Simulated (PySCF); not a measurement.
Cl$_{2}$OTi, charge -1, doublet, at a GFN2-xTB geometry (such geometries of metal compounds can be far from the true shape) (the multiplicity is a formal guess); B3LYP/6-31G, IEF-PCM(toluene) (PySCF).

Here is a job for PySCF.
```python
from pyscf import gto, scf, dft, solvent

mol = gto.M(
    atom='''
Ti   -0.238088    0.181788   -0.170106
Cl    1.702536   -0.103713   -1.113709
Cl   -0.760536   -0.615537    1.786738
O    -1.347009    1.028489   -0.962395
''',
    basis='6-31g',
    charge=-1,
    spin=1,
    verbose=4,
)

mf = dft.UKS(mol)
mf.xc = 'b3lyp'
mf = mf.PCM()
mf.with_solvent.method = 'IEF-PCM'
mf.with_solvent.eps = 2.3741
mf.with_solvent.r_probe = 0.5
mf.kernel()
mf.analyze()
```

**Question.** What does PySCF print? Leave out banner, timings and long lists.

**Answer.** 
```
PySCF version 2.14.0

[INPUT] verbose = 4
[INPUT] num. atoms = 4
[INPUT] num. electrons = 65
[INPUT] charge = -1
[INPUT] spin (= nelec alpha-beta = 2S) = 1
[INPUT] symmetry False subgroup None
[INPUT] Mole.unit = angstrom
[INPUT] Symbol           X                Y                Z      unit          X                Y                Z       unit  Magmom
[...]
nuclear repulsion = 323.927626753794
number of shells = 30
number of NR pGTOs = 204
number of NR cGTOs = 62
basis = 6-31g
ecp = {}

******** <class 'pyscf.solvent._attach_solvent.PCMUKS'> ********
method = PCMUKS
initial guess = minao
damping factor = 0
level_shift factor = 0
DIIS = <class 'pyscf.scf.diis.CDIIS'>
diis_start_cycle = 1
diis_space = 8
diis_damp = 0
SCF conv_tol = 1e-09
SCF conv_tol_grad = None
SCF max_cycles = 50
direct_scf = True
direct_scf_tol = 1e-13
number electrons alpha = 33  beta = 32
XC library pyscf.dft.libxc version 7.1.2
    S. Lehtola, C. Steigemann, M. J. T. Oliveira, and M. A. L. Marques,  SoftwareX 7, 1–5 (2018)
XC functionals = b3lyp
    P. J. Stephens, F. J. Devlin, C. F. Chabalowski, and M. J. Frisch,  J. Phys. Chem. 98, 11623 (1994)
radial grids:
    Treutler-Ahlrichs [JCP 102, 346 (1995); DOI:10.1063/1.469408] (M4) radial grids

becke partition: Becke, JCP 88, 2547 (1988); DOI:10.1063/1.454033
pruning grids: <function nwchem_prune>
grids dens level: 3
symmetrized grids: False
atomic radii adjust function: <function treutler_atomic_radii_adjust>
small_rho_cutoff = 0
******** <class 'pyscf.solvent.pcm.PCM'> (In testing) ********

WARN: PCM is an experimental feature. It is still in testing.
Features and APIs may be changed in the future.

lebedev_order = 29 (302 grids per sphere)
eps = 2.3741
frozen = False
Set gradient conv threshold to 3.16228e-05
tot grids = 72752
PCM E_diel = -0.000107551839903789
Solvent Energy = -0.000107551839903789
init E= -1845.23143298395

PCM E_diel = -0.0481780241169988
Solvent Energy = -0.0481780241169988
cycle= 1 E= -1844.96764099672  delta_E= 0.264  |g|= 0.852  |ddm|=  1.7
PCM E_diel = -0.188055484607379
Solvent Energy = -0.188055484607379
cycle= 2 E= -1838.05726700201  delta_E= 6.91  |g|= 3.77  |ddm|= 2.35
PCM E_diel = -0.0407773080692383
Solvent Energy = -0.0407773080692383
cycle= 3 E= -1845.19139829201  delta_E= -7.13  |g|= 0.467  |ddm|= 2.09
PCM E_diel = -0.0423966274980943
Solvent Energy = -0.0423966274980943
cycle= 4 E= -1845.26361847293  delta_E= -0.0722  |g|= 0.21  |ddm|= 0.771
PCM E_diel = -0.0418196474040309
Solvent Energy = -0.0418196474040309
cycle= 5 E= -1845.28448352928  delta_E= -0.0209  |g|= 0.108  |ddm|= 0.225
PCM E_diel = -0.0419415218991276
Solvent Energy = -0.0419415218991276
cycle= 6 E= -1845.28770630781  delta_E= -0.00322  |g|= 0.0653  |ddm|= 0.0459
PCM E_diel = -0.0421050960318612
Solvent Energy = -0.0421050960318612
cycle= 7 E= -1845.2895138459  delta_E= -0.00181  |g|= 0.00582  |ddm|= 0.0369
PCM E_diel = -0.0421143994940307
Solvent Energy = -0.0421143994940307
cycle= 8 E= -1845.28953073815  delta_E= -1.69e-05  |g|= 0.00105  |ddm|= 0.00541
PCM E_diel = -0.0421192911163863
Solvent Energy = -0.0421192911163863
cycle= 9 E= -1845.28953195067  delta_E= -1.21e-06  |g|= 0.000396  |ddm|= 0.00218
PCM E_diel = -0.0421183235012313
Solvent Energy = -0.0421183235012313
cycle= 10 E= -1845.28953220566  delta_E= -2.55e-07  |g|= 0.000109  |ddm|= 0.00122
PCM E_diel = -0.0421182470532296
Solvent Energy = -0.0421182470532296
cycle= 11 E= -1845.28953222968  delta_E= -2.4e-08  |g|= 1.91e-05  |ddm|= 0.000435
PCM E_diel = -0.042118307350369
Solvent Energy = -0.042118307350369
cycle= 12 E= -1845.28953223069  delta_E= -1.01e-09  |g|= 5.65e-06  |ddm|= 8.87e-05
PCM E_diel = -0.0421182854277334
Solvent Energy = -0.0421182854277334
cycle= 13 E= -1845.28953223075  delta_E= -5.55e-11  |g|= 1.13e-06  |ddm|= 2.08e-05
PCM E_diel = -0.0421182770163787
Solvent Energy = -0.0421182770163787
Extra cycle  E= -1845.28953223075  delta_E= 1.36e-12  |g|= 2.37e-06  |ddm|= 3.86e-06
converged SCF energy = -1845.28953223075  <S^2> = 0.75391971  2S+1 = 2.0039159
**** SCF Summaries ****
Total Energy =                       -1845.289532230749046
Nuclear Repulsion Energy =             323.927626753794300
One-electron Energy =                -3198.705244340084391
Two-electron Energy =                 1029.530203632557686
Two-electron Coulomb Energy =         1137.170026369902416
DFT Exchange-Correlation Energy =     -107.639822737344787
**** MO energy ****
                             alpha | beta                alpha | beta
[...]
To work with the spin densities directly, `use mulliken_meta_spin()` only printing them here.

 ** Mulliken spin pop alpha/beta on meta-lowdin orthogonal AOs **
 ** Mulliken Spin Density (per AO)  **
spin_pop of  0 Ti 1s        0.00000
spin_pop of  0 Ti 2s        0.00000
spin_pop of  0 Ti 3s       -0.00005
spin_pop of  0 Ti 4s        0.24719
spin_pop of  0 Ti 5s       -0.00005
spin_pop of  0 Ti 2px      -0.00000
spin_pop of  0 Ti 2py      -0.00000
spin_pop of  0 Ti 2pz      -0.00000
spin_pop of  0 Ti 3px      -0.00002
spin_pop of  0 Ti 3py      -0.00002
spin_pop of  0 Ti 3pz      -0.00002
spin_pop of  0 Ti 4px       0.00236
spin_pop of  0 Ti 4py       0.00453
spin_pop of  0 Ti 4pz       0.00220
spin_pop of  0 Ti 5px       0.00028
spin_pop of  0 Ti 5py       0.00007
spin_pop of  0 Ti 5pz       0.00011
spin_pop of  0 Ti 3dxy      0.10743
spin_pop of  0 Ti 3dyz      0.24505
spin_pop of  0 Ti 3dz^2     0.07591
spin_pop of  0 Ti 3dxz      0.16777
spin_pop of  0 Ti 3dx2-y2    0.21822
spin_pop of  0 Ti 4dxy      0.00012
spin_pop of  0 Ti 4dyz      0.00009
spin_pop of  0 Ti 4dz^2    -0.00001
spin_pop of  0 Ti 4dxz      0.00002
spin_pop of  0 Ti 4dx2-y2    0.00004
spin_pop of  1 Cl 1s        0.00000
spin_pop of  1 Cl 2s        0.00000
spin_pop of  1 Cl 3s        0.00093
spin_pop of  1 Cl 4s        0.00034
spin_pop of  1 Cl 2px       0.00000
spin_pop of  1 Cl 2py      -0.00000
spin_pop of  1 Cl 2pz      -0.00000
spin_pop of  1 Cl 3px      -0.00430
spin_pop of  1 Cl 3py      -0.00349
spin_pop of  1 Cl 3pz      -0.00229
spin_pop of  1 Cl 4px       0.00013
spin_pop of  1 Cl 4py       0.00009
spin_pop of  1 Cl 4pz       0.00009
spin_pop of  2 Cl 1s        0.00000
spin_pop of  2 Cl 2s        0.00000
spin_pop of  2 Cl 3s        0.00093
spin_pop of  2 Cl 4s        0.00034
spin_pop of  2 Cl 2px      -0.00000
spin_pop of  2 Cl 2py      -0.00000
spin_pop of  2 Cl 2pz      -0.00000
spin_pop of  2 Cl 3px      -0.00075
spin_pop of  2 Cl 3py      -0.00405
spin_pop of  2 Cl 3pz      -0.00527
spin_pop of  2 Cl 4px       0.00006
spin_pop of  2 Cl 4py       0.00010
spin_pop of  2 Cl 4pz       0.00015
spin_pop of  3 O 1s        0.00000
spin_pop of  3 O 2s        0.00304
spin_pop of  3 O 3s        0.00137
spin_pop of  3 O 2px      -0.01705
spin_pop of  3 O 2py      -0.02322
spin_pop of  3 O 2pz      -0.01890
spin_pop of  3 O 3px       0.00019
spin_pop of  3 O 3py       0.00020
spin_pop of  3 O 3pz       0.00015
 ** Mulliken Spin Density (per atom)  **
spin density of  0 Ti =      1.07120
spin density of  1 Cl =     -0.00849
spin density of  2 Cl =     -0.00849
spin density of  3 O =     -0.05422
 ** Mulliken pop alpha/beta on meta-lowdin orthogonal AOs **
 ** Mulliken pop       alpha | beta **
In total            33.00000 | 32.00000
 ** Mulliken atomic charges   ( Nelec_alpha | Nelec_beta ) **
charge of  0Ti =      0.81360  (    11.12880     10.05760 )
charge of  1Cl =     -0.60114  (     8.79632      8.80481 )
charge of  2Cl =     -0.60115  (     8.79633      8.80482 )
charge of  3O =     -0.61131  (     4.27855      4.33276 )

WARN: System has nonzero charge -1; the dipole moment is origin-dependent.
Location of origin: [0. 0. 0.]

Dipole moment(X, Y, Z, Debye):  1.00985, -0.77082,  0.72143
```
